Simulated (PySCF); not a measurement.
**[Ce(CN)3]+ relaxed at several levels**

Computed with PySCF 2.14.0, def2-SVP on the ligands, density fitting, scalar-relativistic core potentials, no spin-orbit coupling, vacuum. Each row is relaxed at its own level from the same template. Distances are means of the shortest metal–ligand contacts, charges and spins Mulliken's; removal energies are rigid, with the ligand's formal charge and no counterpoise, so too large; for an anion taken off a cation in vacuum most of it is the attraction of opposite charges, and multiply charged cations can part far more cheaply with an electron moved from ligand to metal. lcecp potentials hold a fixed number of 4f electrons in the core, out of states, spins and gaps.

```
level      basis on the metal  point group  M–CN (Å)  charge on M (e)  removal of one CN (eV)  strongest infrared band, degenerate modes summed (cm⁻¹)  unstable modes (below −25 cm⁻¹)
 PBE0  lcecp-2-SVP with ECP46          C3v     2.267             1.90                   14.34                                                     2254                                0
```

Q: What does the calculation give for PBE, lcecp-2-SVP with ECP46?

A: point group: C3v, M–CN (Å): 2.274, charge on M (e): 1.67, removal of one CN (eV): 14.37, strongest infrared band, degenerate modes summed (cm⁻¹): 2128, unstable modes (below −25 cm⁻¹): 0.
```xyz
7

Ce    0.0000    0.0000   -0.8835
C     2.0833    0.0000    0.0274
N     3.1462    0.0000    0.5544
C    -1.0417    1.8042    0.0274
N    -1.5731    2.7246    0.5544
C    -1.0416   -1.8042    0.0274
N    -1.5731   -2.7247    0.5544
```

Moved off a saddle point of the template and relaxed again: PBE, PBE0. One start shape was tried for each, so a minimum needn't be the lowest isomer.

Run times: 8 timed runs behind this (inputs of 7 atoms) needed 0.6 to 93 s of wall time each (median 25 s), on 2 threads of AMD EPYC 9B45 (Zen 5) or Arm Neoverse V2. The hosts were shared with other jobs, which can slow a run.
